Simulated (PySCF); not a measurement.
Isomers of C9H9OP.

All values: PBE0/pcSseg-1 (PySCF) at GFN2-xTB geometries, gas phase, one conformer each.

Question: Rank by the highest Hirshfeld charge on any atom, highest value first.
A. `[CH2:1]=[CH:2][c:3]1[cH:4][cH:5][c:6]([C:7]([CH3:8])=[O:9])[p:10][cH:11]1` with C1–C2–C3–C4 -156°, C5–C6–C7–C8 -176°
B. `[CH2:1]=[CH:2][c:3]1[cH:4][cH:5][p:6][cH:7][c:8]1[C:9]([CH3:10])=[O:11]` with C1–C2–C3–C4 28°, C7–C8–C9–C10 -102°
C. `[CH3:1][CH2:2][c:3]1[o:4][c:5]2[cH:6][cH:7][cH:8][cH:9][c:10]2[p:11]1` with C1–C2–C3–O4 176°
D. `[CH2:1]=[CH:2][P:3]([C:4]#[C:5][CH3:6])[c:7]1[cH:8][cH:9][cH:10][o:11]1` with C1–C2–P3–C4 -28°, C2–P3–C7–C8 116°
E. `[O:1]=[CH:2][c:3]1[cH:4][p:5][cH:6][cH:7][c:8]1[CH:9]1[CH2:10][CH2:11]1` with O1–C2–C3–C4 -3°, C7–C8–C9–C10 112°
F. `[CH:1]#[C:2][c:3]1[p:4][c:5]([CH3:6])[o:7][c:8]1[CH:9]1[CH2:10][CH2:11]1` with O7–C8–C9–C10 34°

Answer: D (+0.184 e), B (+0.172 e), A (+0.153 e), E (+0.120 e), F (+0.090 e), C (+0.061 e).

Question: Rank by HOMO–LUMO gap, lowest first.
A. `[CH2:1]=[CH:2][c:3]1[cH:4][cH:5][p:6][cH:7][c:8]1[C:9]([CH3:10])=[O:11]` with C1–C2–C3–C4 28°, C7–C8–C9–C10 -102°
B. `[O:1]=[CH:2][c:3]1[cH:4][p:5][cH:6][cH:7][c:8]1[CH:9]1[CH2:10][CH2:11]1` with O1–C2–C3–C4 -3°, C7–C8–C9–C10 112°
C. `[CH:1]#[C:2][PH:3][c:4]1[cH:5][cH:6][c:7]([O:8][CH3:9])[cH:10][cH:11]1` with C2–P3–C4–C5 56°, C6–C7–O8–C9 1°
D. `C[P@@]1(=O)C=Cc2ccccc21`
E. `[CH3:1][CH2:2][c:3]1[o:4][c:5]2[cH:6][cH:7][cH:8][cH:9][c:10]2[p:11]1` with C1–C2–C3–O4 176°
F. `[CH2:1]=[CH:2][P:3]([C:4]#[C:5][CH3:6])[c:7]1[cH:8][cH:9][cH:10][o:11]1` with C1–C2–P3–C4 -28°, C2–P3–C7–C8 116°

Answer: A (4.82 eV), B (5.01 eV), D (5.14 eV), E (5.27 eV), C (5.83 eV), F (6.01 eV).

Question: Rank by the lowest Hirshfeld charge on any atom, lowest value first.
A. `[CH2:1]=[CH:2][c:3]1[cH:4][cH:5][c:6]([C:7]([CH3:8])=[O:9])[p:10][cH:11]1` with C1–C2–C3–C4 -156°, C5–C6–C7–C8 -176°
B. `[CH3:1][O:2][C:3]1=[C:4]([c:5]2[cH:6][cH:7][cH:8][cH:9][cH:10]2)[PH:11]1` with C1–O2–C3–C4 -179°, C3–C4–C5–C6 0°
C. `c1cccc2c1C=C[P@@]2(C)=O`
D. `[CH3:1][CH2:2][c:3]1[o:4][c:5]2[cH:6][cH:7][cH:8][cH:9][c:10]2[p:11]1` with C1–C2–C3–O4 176°
E. `[O:1]=[CH:2][c:3]1[cH:4][p:5][cH:6][cH:7][c:8]1[CH:9]1[CH2:10][CH2:11]1` with O1–C2–C3–C4 -3°, C7–C8–C9–C10 112°

Answer: C (-0.406 e), A (-0.230 e), E (-0.217 e), D (-0.117 e), B (-0.091 e).

All values together:

```tsv
SMILES	μ (D)	HOMO (eV)	LUMO (eV)	lowest IAO charge (e)	highest IAO charge (e)	lowest Hirshfeld charge (e)	highest Hirshfeld charge (e)
C[P@@]1(=O)C=Cc2ccccc21	4.47	-6.99	-1.85	-0.903 (O)	+1.526 (P)	-0.406 (O)	+0.425 (P)
C=Cc1ccc(C(C)=O)pc1	3.20	-7.23	-2.43	-0.481 (C)	+0.382 (C)	-0.230 (O)	+0.153 (C)
COC1=C(c2ccccc2)P1	1.78	-5.85	-0.93	-0.287 (O)	+0.241 (P)	-0.091 (O)	+0.060 (H)
C=Cc1ccpcc1C(C)=O	3.36	-6.95	-2.13	-0.478 (C)	+0.389 (C)	-0.227 (O)	+0.172 (C)
C=CP(C#CC)c1ccco1	2.39	-6.17	-0.16	-0.438 (C)	+0.622 (P)	-0.124 (C)	+0.184 (P)
O=Cc1cpccc1C1CC1	4.12	-7.27	-2.27	-0.391 (O)	+0.380 (P)	-0.217 (O)	+0.120 (C)
CC1=Cc2ccccc2[P@H]1=O	4.14	-6.85	-1.83	-0.900 (O)	+1.401 (P)	-0.399 (O)	+0.396 (P)
C#Cc1pc(C)oc1C1CC1	2.27	-6.23	-0.81	-0.430 (C)	+0.284 (P)	-0.123 (C)	+0.090 (H)
CCc1oc2ccccc2p1	0.96	-6.39	-1.12	-0.420 (C)	+0.235 (P)	-0.117 (C)	+0.061 (C)
C#CPc1ccc(OC)cc1	2.21	-6.30	-0.47	-0.326 (O)	+0.441 (P)	-0.116 (C)	+0.154 (P)
```

Conformers: `[CH2:1]=[CH:2][c:3]1[cH:4][cH:5][c:6]([C:7]([CH3:8])=[O:9])[p:10][cH:11]1` with C1–C2–C3–C4 -156°, C5–C6–C7–C8 -176°; `[CH3:1][O:2][C:3]1=[C:4]([c:5]2[cH:6][cH:7][cH:8][cH:9][cH:10]2)[PH:11]1` with C1–O2–C3–C4 -179°, C3–C4–C5–C6 0°; `[CH2:1]=[CH:2][c:3]1[cH:4][cH:5][p:6][cH:7][c:8]1[C:9]([CH3:10])=[O:11]` with C1–C2–C3–C4 28°, C7–C8–C9–C10 -102°; `[CH2:1]=[CH:2][P:3]([C:4]#[C:5][CH3:6])[c:7]1[cH:8][cH:9][cH:10][o:11]1` with C1–C2–P3–C4 -28°, C2–P3–C7–C8 116°; `[O:1]=[CH:2][c:3]1[cH:4][p:5][cH:6][cH:7][c:8]1[CH:9]1[CH2:10][CH2:11]1` with O1–C2–C3–C4 -3°, C7–C8–C9–C10 112°; `[CH:1]#[C:2][c:3]1[p:4][c:5]([CH3:6])[o:7][c:8]1[CH:9]1[CH2:10][CH2:11]1` with O7–C8–C9–C10 34°; `[CH3:1][CH2:2][c:3]1[o:4][c:5]2[cH:6][cH:7][cH:8][cH:9][c:10]2[p:11]1` with C1–C2–C3–O4 176°; `[CH:1]#[C:2][PH:3][c:4]1[cH:5][cH:6][c:7]([O:8][CH3:9])[cH:10][cH:11]1` with C2–P3–C4–C5 56°, C6–C7–O8–C9 1°.

Timing: 10 timed runs behind this (PBE0/pcSseg-1 NMR shielding; inputs of 20 atoms) took 40 s to 2.9 min of wall time each (median 93 s), on one thread of various Arm Neoverse and Intel Xeon processors (where recorded). Some hosts were shared with other jobs.
